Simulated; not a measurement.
Consider the redistribution: `[CH3][Al]([F])[SiH2]F` + `CC(=O)O[SiH2]F` → `C[C](=O)[Al]([CH3])[F]` + `F[SiH2]O[SiH2]F`.

Computed with an electronic-structure code on PBE0-D4/def2-TZVP structures; ΔE is electronic, products minus reactants. CCSD(T)/CBS is the MP2 limit (def2-TZVPP, def2-QZVPP) plus CCSD(T) − MP2 in def2-TZVPP, frozen cores. Each species was taken in one conformer, which may not be the lowest.

`[CH3][Al]([F])[SiH2]F`:

```xyz
10

C    -0.165   -0.720   -1.834
Al    0.219   -0.751    0.067
F     0.740   -2.168    0.748
Si    0.030    1.106    1.679
F    -0.480    2.430    0.907
H     0.716   -1.015   -2.413
H    -0.958   -1.433   -2.080
H    -0.481    0.269   -2.175
H    -0.946    0.833    2.772
H     1.326    1.450    2.329
```

`CC(=O)O[SiH2]F`:

Cartesian coordinates in Å:
```
C -0.628 -1.441 -1.176
C 0.176 -0.420 -0.446
O 1.357 -0.213 -0.592
O -0.530 0.299 0.436
Si 0.421 1.441 1.236
F -0.633 2.142 2.201
H 0.006 -1.988 -1.868
H -1.440 -0.948 -1.715
H -1.087 -2.125 -0.459
H 1.436 0.789 2.080
H 0.922 2.463 0.303
```

`C[C](=O)[Al]([CH3])[F]`:

Cartesian coordinates in Å:
```
C 1.707 -0.937 -0.309
C 0.970 -0.557 0.950
O 1.422 -0.824 2.042
Al -0.811 0.421 0.877
C -1.723 0.973 -0.744
F -1.487 0.747 2.345
H 1.908 -0.040 -0.905
H 1.073 -1.582 -0.927
H 2.644 -1.448 -0.075
H -2.677 1.461 -0.534
H -1.108 1.671 -1.322
H -1.918 0.116 -1.398
```

`F[SiH2]O[SiH2]F`:

Z-matrix (Å, degrees):
```
Si
O 1 1.622
F 1 1.593 2 109.2
H 1 1.476 2 108.4 3 117.3
H 1 1.477 2 110.2 3 -118.0
Si 2 1.622 1 153.0 3 46.0
F 6 1.593 2 109.2 1 46.2
H 6 1.476 2 108.4 1 163.6
H 6 1.477 2 110.2 1 -71.8
```

| species | CCSD(T)/CBS(def2) energy (Eh) |
| --- | --- |
| `[CH3][Al]([F])[SiH2]F` | -771.88379 |
| `CC(=O)O[SiH2]F` | -618.45411 |
| `C[C](=O)[Al]([CH3])[F]` | -534.82208 |
| `F[SiH2]O[SiH2]F` | -855.55265 |

Question: Work out ΔE.

Answer: ΔE = (-534.82208) + (-855.55265) − (-771.88379) − (-618.45411) = -0.03683 Eh = -96.7 kJ/mol.

Largest T1 diagnostic among the species: 0.014.

From PBE to PBE0 (25 % exact exchange), in def2-TZVPP and without D4, ΔE moves by −4.7 kJ/mol.

Wall times of runs on species here (9 to 12 atoms): PBE0-D4/def2-TZVPP single point (4 runs), 2 to 5.5 s each; MP2/def2-QZVPP single point (4 runs), 13 to 43 s each; PBE0-D4/def2-TZVP relaxation (4 runs), 18 to 55 s each; PBE0-D4/def2-TZVP vibrational analysis (2 runs), 2.6 to 4.9 min each; CCSD(T)/def2-TZVPP single point (4 runs), 75 s to 7.8 min each. They ran on 4 threads of various Arm Neoverse and Intel Xeon processors (where recorded). Some hosts were shared, so the times are rough. The program was a development build.
